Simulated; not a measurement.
Charge is removed step by step from the 2s down level of U81+, starting from [He] 2s(up 1, down 1) 2p6 3s1. Method: scalar-relativistic Kohn-Sham, r2SCAN, spin-polarised, spherical densities, finite nucleus; open shells are filled with parallel spins first (spin-orbit coupling, left out, can overturn this in heavy ions); meta-GGA in the generalised Kohn-Sham scheme; Fermi nuclear charge, rms radius 5.8571 fm; computed with a radial shooting solver on a logarithmic mesh with Libxc functionals.

[
 {"removed (e)": "0", "E - E(0) (eV)": "0.000", "eigenvalue (eV)": "-29528", "E minus straight line (eV)": "0.000"},
 {"removed (e)": "0.1", "E - E(0) (eV)": "2952.7", "eigenvalue (eV)": "-29567", "E minus straight line (eV)": "-17.618"},
 {"removed (e)": "0.2", "E - E(0) (eV)": "5909.4", "eigenvalue (eV)": "-29606", "E minus straight line (eV)": "-31.304"},
 {"removed (e)": "0.3", "E - E(0) (eV)": "8870.0", "eigenvalue (eV)": "-29644", "E minus straight line (eV)": "-41.062"},
 {"removed (e)": "0.4", "E - E(0) (eV)": "11834.5", "eigenvalue (eV)": "-29683", "E minus straight line (eV)": "-46.897"},
 {"removed (e)": "0.5", "E - E(0) (eV)": "14802.9", "eigenvalue (eV)": "-29722", "E minus straight line (eV)": "-48.816"},
 {"removed (e)": "0.6", "E - E(0) (eV)": "17775.2", "eigenvalue (eV)": "-29760", "E minus straight line (eV)": "-46.827"},
 {"removed (e)": "0.7", "E - E(0) (eV)": "20751", "eigenvalue (eV)": "-29799", "E minus straight line (eV)": "-40.937"},
 {"removed (e)": "0.8", "E - E(0) (eV)": "23732", "eigenvalue (eV)": "-29837", "E minus straight line (eV)": "-31.160"},
 {"removed (e)": "0.9", "E - E(0) (eV)": "26716", "eigenvalue (eV)": "-29875", "E minus straight line (eV)": "-17.508"},
 {"removed (e)": "1", "E - E(0) (eV)": "29703", "eigenvalue (eV)": "-29913", "E minus straight line (eV)": "0.000"}
]

Removing the whole electron costs 29703 eV by Delta-SCF, against 29528 eV from minus the eigenvalue at the starting occupation. Slater's transition state (half an electron removed) gives 29722 eV. Integrating minus the eigenvalue over the occupation (Janak's theorem) gives 29721 eV. In this scalar-relativistic scheme the density is built from large components alone, so the theorem holds only approximately. The mean slope of the eigenvalue, de/dn, is 385 eV per electron.

Timing: 11 timed runs behind this took 0.05 to 0.06 s of wall time each (median 0.05 s), on one thread (processor not recorded).
